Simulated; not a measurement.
Species: fluoride with 1 H2O, sum formula H$_{2}$OF, charge -1, multiplicity 1. It need not be the lowest isomer of its formula. 
Geometry from a B3LYP-D3(BJ)/def2-TZVP optimisation:
```
O
H 1 0.9617
H 1 1.0827 2 101.89
F 3 1.3470 2 139.33 1 -180.00
```
Charge -1, spin multiplicity 1.

Basis-set convergence of Hartree-Fock and CCSD correlation energies (hartree) with the program. Cores are frozen in the correlated levels unless marked. No spin-orbit coupling. No relativistic terms. This anion needs diffuse functions, which these sets lack.

```
basis    functions       E(HF)  E(corr, CCSD)
-------  ---------  ----------  -------------
cc-pVDZ         38  -175.44907       -0.41456
cc-pVTZ         88  -175.52790       -0.54689
cc-pVQZ        170           …              …
```

### Question
Some entries are withheld; supply them.

### Answer

- cc-pVQZ, E(HF): -175.55092
- cc-pVQZ, E(corr, CCSD): -0.59377
